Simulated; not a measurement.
Reactions of GeH$_{6}$OSi (`O[SiH2][GeH3]`).

Gas-phase electronic energies from the program, PBE0-D4/def2-TZVP geometries. CCSD(T)/CBS adds triple-zeta CCSD(T) − MP2 to the extrapolated MP2 energy (def2 sets, frozen cores). This one scheme is used for every species. DFT in def2-TZVPP. B3LYP here is the variant with VWN-RPA as its local correlation; programs differ in this. No spin–orbit coupling; open shells (•) take unrestricted orbitals. For Ge outer-core shells are correlated without core-valence functions, which leaves a few kJ/mol of doubt a bond. Scalar relativity is left out up to krypton. One conformer a species, not always the lowest.

```csv
reaction,HF/CBS(def2) (eV),B3LYP-D4 (eV),CCSD/CBS(def2) (eV),CCSD(T)/CBS(def2) (eV)
`O[SiH2][GeH3]` + H–F → `F[SiH2][GeH3]` + H₂O,-0.51,-0.45,-0.44,-0.43
`O[SiH2][GeH3]` → `[OH]`• + `[SiH2][GeH3]`•,3.91,5.14,5.30,5.40
`O[SiH2][GeH3]` + `OC(O)F` → `O[SiH2]OC(O)F` + GeH₄,-1.29,-1.11,-1.10,-1.10
`O[SiH2][GeH3]` + `BO` → `BO[SiH2][GeH3]` + H₂O,0.05,0.02,0.00,-0.01
`O[SiH2][GeH3]` + `NCS` → `NC[S][GeH3]` + `O[SiH3]`,-0.51,-0.45,-0.44,-0.46
`O[SiH2][GeH3]` + `S[SiH2]Cl` → `O[SiH2]S[SiH2]Cl` + GeH₄,-0.70,-0.71,-0.69,-0.72
`O[SiH2][GeH3]` + `NB(O)F` → `OB(F)[NH][GeH3]` + `O[SiH3]`,-0.19,0.00,-0.04,-0.03
`O[SiH2][GeH3]` + `BN` → `B[NH][GeH3]` + `O[SiH3]`,-0.03,0.17,0.12,0.12
`O[SiH2][GeH3]` + `N[SiH](O)O` → `O[SiH2]N[SiH](O)O` + GeH₄,-0.84,-0.77,-0.76,-0.76
`O[SiH2][GeH3]` → `O[SiH3]` + `[GeH2]`,1.48,1.72,1.82,1.87
```

Largest T1 diagnostic: 0.014, for `BO`.

Wall times of runs on species here (2 to 13 atoms): PBE0-D4/def2-TZVPP single point (23 runs), 0.15 to 8.5 s each on 2 to 4 threads, plus one NVIDIA H100 GPU for one of the runs; PBE0-D4/def2-TZVP vibrational analysis (18 runs), 0.8 s to 3.3 min each on 2 to 4 threads. They ran on various AMD EPYC, Arm Neoverse and Intel Xeon processors (where recorded). Some hosts and some GPUs were shared, so the times are rough. The program was a development build.
